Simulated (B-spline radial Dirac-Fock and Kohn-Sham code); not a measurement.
# Mα1 (M5-N7) energies across the elements Bi to Bk

Model: ΔSCF Dirac-Fock with Breit, self-energy and vacuum polarisation, finite nucleus, configuration average. Program: an atomic code on a B-spline grid. Free neutral atoms. Electron correlation is not included.

The screening constant σ is defined by E = 0.0486·Ry·(Z − σ)², the hydrogen-like form of Moseley's law.

| Z | element | computed (eV) | tabulated (eV) | √E | σ |
| --- | --- | --- | --- | --- | --- |
| 83 | Bi | 2425.2 | 2422.5 | 49.25 | 22.45 |
| 84 | Po | 2503.3 | 2502.0 | 50.03 | 22.48 |
| 85 | At | 2582.8 | 2582.0 | 50.82 | 22.51 |
| 86 | Rn | 2663.5 | 2662.0 | 51.61 | 22.54 |
| 87 | Fr | 2745.4 | 2745.0 | 52.40 | 22.57 |
| 88 | Ra | 2828.6 | 2826.0 | 53.19 | 22.60 |
| 89 | Ac | 2913.1 | 2912.0 | 53.97 | 22.63 |
| 90 | Th | 2998.8 | 2997.0 | 54.76 | 22.66 |
| 91 | Pa | 3085.6 | 3087.0 | 55.55 | 22.70 |
| 92 | U | 3173.6 | 3171.0 | 56.33 | 22.73 |
| 93 | Np | 3262.8 | 3261.0 | 57.12 | 22.76 |
| 94 | Pu | ? | ? | ? | ? |
| 95 | Am | 3444.8 | 3444.0 | 58.69 | 22.83 |
| 96 | Cm | 3537.7 | 3539.0 | 59.48 | 22.86 |
| 97 | Bk | 3631.7 | 3632.0 | 60.26 | 22.90 |

Q: Estimate the missing row, Pu.

A: Computed 3353.2 eV, tabulated 3351.0 eV, √E = 57.91, σ = 22.80.

Tabulated energies: xraylib 4.2 line table, elements in their standard states.
